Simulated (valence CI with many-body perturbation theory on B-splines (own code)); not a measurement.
# Bk LXXVII: input, log and results

Calculated by valence CI with perturbative core correlation (CI+MBPT): three valence electrons over a frozen Dirac-Fock core [Ar], radial functions for each j: 6 s, 6 p, 5 d, 5 f, 1 g, with the one-electron correlation potential Σ1 (screened to all orders), the two-electron term Σ2, the three-electron term Σ3, Breit, model QED; selected single and double excitations, second order for the rest, scaled by the run's own slope (own B-spline code, finite nucleus).

Command, and the settings that its task file holds:

```sh
python run_cv.py task.json out
```

```
atom Bk  Z=97  mass_number=247  rms_radius_fm=5.8153
core [Ar]
valence 3d3
avg = 1
basis = S
breit = 1
cap = 10000
capref = 1200
cscale = 1
de = 0.0
dress = 0
eps = 2e-08
extrap = 1
h = 0.27
hh = 1
l2 = 3
lcore = 6
maxit = 60
n2 = 5
natural = 1
nlev = 21
nno = [3, 3, 3, 3, 1]
nroot = 26
nsp = [3, 3, 2, 2, 0]
pt2 = 1
qed = 1
rpa = 0
s1 = 1
s2 = 1
s3 = 1
screen = 1
tol = 2e-05
whole = 1
```

It took 14 s on 1 thread of Arm Neoverse V1, with other jobs on the host.

Log. The first blocks belong to the next ion, which gives the ionisation energy. Fields: 2J, parity (1 odd), roots, reference size, generating configurations, candidates as configurations/state functions, variational space P, stored matrix elements, Davidson steps; e2 is the range of second-order energies in hartree. The first line gives the box (bohr), its intervals, the orbitals and the steps of their self-consistent field. Window is the range of levels sought, series limit the energy at which the first omitted orbital would enter, core excitation an estimate of the first excitation out of the core, left out the lowest levels not solved, and shifts from estimates the range by which levels moved from their first estimate, all in cm⁻¹.

```
rmax 1.5 intervals 54 orbitals 40 references ['3d3', '3d2 4s', '3d2 4p'] scf 2 t 0.7
2J=4 par=0 roots 2 ref 42 generators 2 cand 293/293 P 316/316 nnz 0 it 0
2J=4 par=0 roots 2 ref 42 generators 2 cand 19/19 P 332/332 nnz 0 it 0
   second order: generators 3 cand 3/3 e2 -0.00000 -0.00000
2J=0 par=0 roots 2 ref 17 generators 2 cand 108/108 P 123/123 nnz 0 it 0
2J=0 par=0 roots 2 ref 17 generators 2 cand 2/2 P 123/123 nnz 0 it 0
   second order: generators 2 cand 2/2 e2 -0.00000 -0.00000
reference levels 431, estimated 7, window 2442718 1/cm; series limit 53435166, core excitation 3378565
2J=3 par=0 roots 2 ref 31 generators 2 cand 346/848 P 607/1497 nnz 0 it 4
2J=3 par=0 roots 2 ref 31 generators 3 cand 204/452 P 688/1706 nnz 0 it 4
   second order: generators 4 cand 123/243 e2 -0.00000 -0.00000
2J=5 par=0 roots 2 ref 33 generators 2 cand 382/1019 P 585/1682 nnz 0 it 3
2J=5 par=0 roots 2 ref 33 generators 3 cand 232/585 P 695/2003 nnz 0 it 4
   second order: generators 3 cand 122/264 e2 -0.00000 -0.00000
2J=9 par=0 roots 1 ref 18 generators 1 cand 289/691 P 483/1218 nnz 0 it 0
2J=9 par=0 roots 1 ref 18 generators 2 cand 182/397 P 553/1376 nnz 0 it 4
   second order: generators 2 cand 112/239 e2 -0.00000 -0.00000
2J=7 par=0 roots 1 ref 25 generators 2 cand 355/997 P 564/1566 nnz 0 it 3
2J=7 par=0 roots 1 ref 25 generators 2 cand 204/515 P 654/1830 nnz 0 it 4
   second order: generators 2 cand 114/251 e2 -0.00000 -0.00000
2J=1 par=0 roots 1 ref 19 generators 1 cand 279/425 P 554/893 nnz 0 it 0
2J=1 par=0 roots 1 ref 19 generators 2 cand 166/234 P 609/985 nnz 0 it 0
   second order: generators 2 cand 111/142 e2 -0.00000 -0.00000
left out: unestimated 4134275, estimated none, shifts from estimates -1 to 1
operators 0.0
```

The Davidson iterations converged.

The last digits are not significant, and no measured levels were compared; by estimate large intervals hold to a few tenths of a per cent, small ones and those within an open d or f shell to about a per cent. Only levels of the ground parity were solved; by the run's estimate the other parity begins above the list, which can be wrong where configurations are misplaced.

```
Valence energy                            : -1133.249 hartree
Ionisation energy                         : 10073 eV (NIST: 10070 ± 110 eV (theoretical))
Reference configurations for the orbitals : 3d3, 3d2 4s, 3d2 4p
Radial orbitals                           : 40
Box radius                                : 1.488 bohr
Largest variational space                 : 2003
Lowest levels                             : (3d3/2^3) J=3/2 0.00, (3d3/2^2 3d5/2) J=5/2 [a] 251.00, (3d3/2^2 3d5/2) J=3/2 259.40, (3d3/2^2 3d5/2) J=9/2 262.68, (3d3/2^2 3d5/2) J=7/2 264.77, (3d3/2^2 3d5/2) J=1/2 266.99, (3d3/2^2 3d5/2) J=5/2 [b] 302.86 eV
```

Levels are named by their leading jj configuration (3d3/2^4 stands for four electrons in 3d with j = 3/2), which in mixed levels can hold well under half, so a name can repeat and another be missing. Letters in brackets count levels of one name in rising energy.
